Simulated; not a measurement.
# Ligand exchange: C2H4ClF + BH2I → C2H4FI + BH2Cl

Species: C2H4ClF (1-chloro-2-fluoroethane) `FCCCl`, singlet; BH2I `BI`, singlet; C2H4FI (1-fluoro-2-iodoethane) `FCCI`, singlet; BH2Cl `BCl`, singlet. The partners trade Cl for I: C–Cl and B–I bonds give way to C–I and B–Cl.

Shapes, held fixed at every level: PBE0-D4/def2-TZVP. Flexible molecules stand in one conformer, not always the lowest. Programs: an electronic-structure code. The zero-point and thermal change to 298 K, harmonic and unscaled (PBE0-D4/def2-TZVP), is +0.5 kJ/mol.

```json
{"level": "HF/def2-SVP", "kind": "Hartree–Fock", "ΔH(298 K) (kJ/mol)": "-44.5", "less CCSD(T)/def2-TZVPP": "+1.2", "core time (sum over the molecules)": "–"}
{"level": "r2SCAN-D4/def2-TZVPP", "kind": "meta-GGA", "ΔH(298 K) (kJ/mol)": "-43.0", "less CCSD(T)/def2-TZVPP": "+2.7", "core time (sum over the molecules)": "24 s"}
{"level": "B3LYP-D4/def2-TZVPP", "kind": "global hybrid", "ΔH(298 K) (kJ/mol)": "-45.5", "less CCSD(T)/def2-TZVPP": "+0.2", "core time (sum over the molecules)": "17 s"}
{"level": "BHLYP-D4/def2-TZVPP", "kind": "global hybrid", "ΔH(298 K) (kJ/mol)": "-45.0", "less CCSD(T)/def2-TZVPP": "+0.7", "core time (sum over the molecules)": "15 s"}
{"level": "PBE0-D4/def2-TZVPP", "kind": "global hybrid", "ΔH(298 K) (kJ/mol)": "-41.3", "less CCSD(T)/def2-TZVPP": "+4.4", "core time (sum over the molecules)": "14 s"}
{"level": "r2SCAN0-D4/def2-TZVPP", "kind": "global hybrid", "ΔH(298 K) (kJ/mol)": "-41.9", "less CCSD(T)/def2-TZVPP": "+3.8", "core time (sum over the molecules)": "20 s"}
{"level": "wB97M-V/def2-TZVPP", "kind": "range-separated hybrid", "ΔH(298 K) (kJ/mol)": "-45.3", "less CCSD(T)/def2-TZVPP": "+0.4", "core time (sum over the molecules)": "40 s"}
{"level": "CCSD(T)/def2-TZVPP", "kind": "coupled cluster or CI", "ΔH(298 K) (kJ/mol)": "-45.7", "less CCSD(T)/def2-TZVPP": "0.0", "core time (sum over the molecules)": "4 min"}
```

The highest level, CCSD(T)/def2-TZVPP, gives ΔH(298 K) = -45.7 kJ/mol; the levels span -45.7 to -41.3. The column of differences is taken from that level and isn't an error. No measured value is set beside it here. For atoms past krypton def2 sets carry core potentials with scalar relativity. Correlated rows may include outer-core shells of I, which these sets cover unevenly. Core time is wall time times threads, on shared x86 and Arm servers, and rough.

Timing: 36 timed runs behind this (inputs of 4 to 8 atoms) took 0.25 s to 2.1 min of wall time each (median 1.3 s), on 2 to 4 threads of Arm Neoverse V1 or Intel Xeon 6975P-C (where recorded). Of these: CCSD(T)/def2-SVP single point (4 runs), 0.25 to 5.5 s each; BHLYP-D4/def2-TZVPP single point (4 runs), 0.6 to 4.2 s each; B3LYP-D4/def2-TZVPP single point (4 runs), 0.7 to 3.9 s each; r2SCAN-D4/def2-TZVPP single point (4 runs), 1.1 to 5.5 s each; wB97M-V/def2-TZVPP single point (4 runs), 1.9 to 9 s each; PBE0-D4/def2-TZVP vibrational analysis (4 runs), 3.1 s to 2.1 min each. The times give a sense of scale, and aren't a controlled comparison. Some hosts were shared, and the program was a development build.
